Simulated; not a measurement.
Trial structure: MoO2Cl2, start shape: trigonal monopyramidal, Cl at the apex.

```xyz
5

Mo    -0.1222     0.0000    -0.5394
Cl    -0.1222     0.0000     2.1576
Cl     2.5748     0.0000    -0.5394
O     -1.1652     1.8065    -0.5394
O     -1.1652    -1.8065    -0.5394
```
Charge 0, spin multiplicity 1.

Problem. Where does a relaxation with B3LYP (VWN5)/def2-TZVP with def2 ECPs, restricted as run take it?

Solution. After 9 energy evaluations the energy has fallen by 186.4 kcal/mol and the intended bonds are there, in a shape that is tetrahedral. The end point (C2v): minimum.

Final geometry:
```xyz
5

Mo    -0.0858     0.0000    -0.0671
Cl    -0.2373     0.0000     2.1899
Cl     2.0677     0.0000    -0.7594
O     -0.8723     1.3480    -0.6817
O     -0.8723    -1.3480    -0.6817
```

Bonds are judged by distance (1.2 times the sum of covalent radii, 1.32 for bridging hydrogen, 1.5 where pieces are held stiffly; atoms across a flat four-ring of two O, N, S or halogen bridges, and doubly bridged s-block atoms, are not joined).
